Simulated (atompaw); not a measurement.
Building the PAW (atompaw) potential for silicon (PBE, scalar-relativistic).

* Element: Si
* Generator: atompaw 4.2.0.5
* Type: PAW
* Functional: PBE
* Relativity: scalar-relativistic
* Frozen core: [Ne]
* Valence charge: 4
* Reference configuration: 3s2 3p2
* Partial waves: 3s (bound): rc 1.35 bohr; 3s channel at 0.5 Ry: rc 1.35 bohr; 3p (bound): rc 1.55 bohr; 3p channel at 0.25 Ry: rc 1.55 bohr
* Local potential: bessel scheme, radius 1.00 bohr
* Core correction: smooth core density matched at 1.20 bohr
* Augmentation charge: sinc compensation charge, radius 1.25 bohr; PAW radius 1.55 bohr; waves and projectors: custom rrkj gramschmidtortho

All-electron outer shells of the reference configuration (PBE, scalar-relativistic, ld1.x):

```tsv
shell	level (eV)	outermost node (bohr)	outermost maximum (bohr)
2s	-139.50	0.15	0.45
2p	-95.56	–	0.39
3s	-10.81	0.72	1.80
3p	-4.08	0.72	2.17
```

(1) Does this generation succeed?

## Answers

(1) No. atompaw 4.2.0.5 stopped with "atompaw: The overlap operator has at least one negative eigenvalue!": the overlap operator built from these waves and projectors is not positive definite.

Timing: the atompaw run behind this lasted 1.3 s of wall time on one thread (processor not recorded).
